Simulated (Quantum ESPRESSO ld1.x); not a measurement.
The protactinium ion Pa2+, 89 electrons, occupied as [Rn] 5f2 6d1 (the NIST ground configuration).

Calculated with ld1.x of Quantum ESPRESSO 7.5: scalar-relativistic Kohn-Sham, LDA (Slater exchange, Perdew-Wang correlation), spin-polarised, spherical densities, point nucleus; open shells are filled with parallel spins first.

Energy parts (hartree):
total: -27191.595
kinetic: 31866.411
electron-nucleus: -68712.209
Hartree: 10103.050
exchange-correlation: -448.847

Orbitals (lengths in bohr, moments of r in powers of bohr):
[
 {"orbital": "1s up", "occ.": "1", "eigenvalue (hartree)": "-4152.0617", "<r^2>": "0.0002697", "<r>": "0.01387"},
 {"orbital": "1s down", "occ.": "1", "eigenvalue (hartree)": "-4152.0618", "<r^2>": "0.0002697", "<r>": "0.01387"},
 {"orbital": "2s up", "occ.": "1", "eigenvalue (hartree)": "-773.5042", "<r^2>": "0.004037", "<r>": "0.05825"},
 {"orbital": "2s down", "occ.": "1", "eigenvalue (hartree)": "-773.5034", "<r^2>": "0.004037", "<r>": "0.05825"},
 {"orbital": "2p up", "occ.": "3", "eigenvalue (hartree)": "-644.9346", "<r^2>": "0.003593", "<r>": "0.05414"},
 {"orbital": "2p down", "occ.": "3", "eigenvalue (hartree)": "-644.9339", "<r^2>": "0.003593", "<r>": "0.05414"},
 {"orbital": "3s up", "occ.": "1", "eigenvalue (hartree)": "-194.8776", "<r^2>": "0.02587", "<r>": "0.1503"},
 {"orbital": "3s down", "occ.": "1", "eigenvalue (hartree)": "-194.8719", "<r^2>": "0.02587", "<r>": "0.1503"},
 {"orbital": "3p up", "occ.": "3", "eigenvalue (hartree)": "-159.1095", "<r^2>": "0.02765", "<r>": "0.1543"},
 {"orbital": "3p down", "occ.": "3", "eigenvalue (hartree)": "-159.1036", "<r^2>": "0.02765", "<r>": "0.1543"},
 {"orbital": "3d up", "occ.": "5", "eigenvalue (hartree)": "-127.6070", "<r^2>": "0.02300", "<r>": "0.1403"},
 {"orbital": "3d down", "occ.": "5", "eigenvalue (hartree)": "-127.6021", "<r^2>": "0.02300", "<r>": "0.1403"},
 {"orbital": "4s up", "occ.": "1", "eigenvalue (hartree)": "-49.6038", "<r^2>": "0.1199", "<r>": "0.3260"},
 {"orbital": "4s down", "occ.": "1", "eigenvalue (hartree)": "-49.5992", "<r^2>": "0.1199", "<r>": "0.3260"},
 {"orbital": "4p up", "occ.": "3", "eigenvalue (hartree)": "-37.9187", "<r^2>": "0.1398", "<r>": "0.3509"},
 {"orbital": "4p down", "occ.": "3", "eigenvalue (hartree)": "-37.9144", "<r^2>": "0.1398", "<r>": "0.3509"},
 {"orbital": "4d up", "occ.": "5", "eigenvalue (hartree)": "-26.0074", "<r^2>": "0.1528", "<r>": "0.3645"},
 {"orbital": "4d down", "occ.": "5", "eigenvalue (hartree)": "-26.0027", "<r^2>": "0.1528", "<r>": "0.3644"},
 {"orbital": "4f up", "occ.": "7", "eigenvalue (hartree)": "-13.3079", "<r^2>": "0.1540", "<r>": "0.3623"},
 {"orbital": "4f down", "occ.": "7", "eigenvalue (hartree)": "-13.3014", "<r^2>": "0.1539", "<r>": "0.3623"},
 {"orbital": "5s up", "occ.": "1", "eigenvalue (hartree)": "-11.3145", "<r^2>": "0.5193", "<r>": "0.6817"},
 {"orbital": "5s down", "occ.": "1", "eigenvalue (hartree)": "-11.2931", "<r^2>": "0.5185", "<r>": "0.6811"},
 {"orbital": "5p up", "occ.": "3", "eigenvalue (hartree)": "-7.7211", "<r^2>": "0.6625", "<r>": "0.7683"},
 {"orbital": "5p down", "occ.": "3", "eigenvalue (hartree)": "-7.6935", "<r^2>": "0.6611", "<r>": "0.7675"},
 {"orbital": "5d up", "occ.": "5", "eigenvalue (hartree)": "-3.9125", "<r^2>": "0.9361", "<r>": "0.9077"},
 {"orbital": "5d down", "occ.": "5", "eigenvalue (hartree)": "-3.8777", "<r^2>": "0.9331", "<r>": "0.9062"},
 {"orbital": "5f up", "occ.": "2", "eigenvalue (hartree)": "-0.5811", "<r^2>": "2.912", "<r>": "1.536"},
 {"orbital": "5f down", "occ.": "0", "eigenvalue (hartree)": "-0.5379", "<r^2>": "2.947", "<r>": "1.542"},
 {"orbital": "6s up", "occ.": "1", "eigenvalue (hartree)": "-2.1822", "<r^2>": "2.530", "<r>": "1.505"},
 {"orbital": "6s down", "occ.": "1", "eigenvalue (hartree)": "-2.1370", "<r^2>": "2.531", "<r>": "1.506"},
 {"orbital": "6p up", "occ.": "3", "eigenvalue (hartree)": "-1.3194", "<r^2>": "3.831", "<r>": "1.847"},
 {"orbital": "6p down", "occ.": "3", "eigenvalue (hartree)": "-1.2755", "<r^2>": "3.845", "<r>": "1.850"},
 {"orbital": "6d up", "occ.": "1", "eigenvalue (hartree)": "-0.5376", "<r^2>": "8.753", "<r>": "2.773"},
 {"orbital": "6d down", "occ.": "0", "eigenvalue (hartree)": "-0.5006", "<r^2>": "9.084", "<r>": "2.820"}
]

The highest occupied level is 6d up at -14.629 eV. The configuration is held as typed, so some empty levels lie below it. Spin moment in Bohr magnetons: 3.

The run behind this needed 1.1 s of wall time on one thread (processor not recorded).
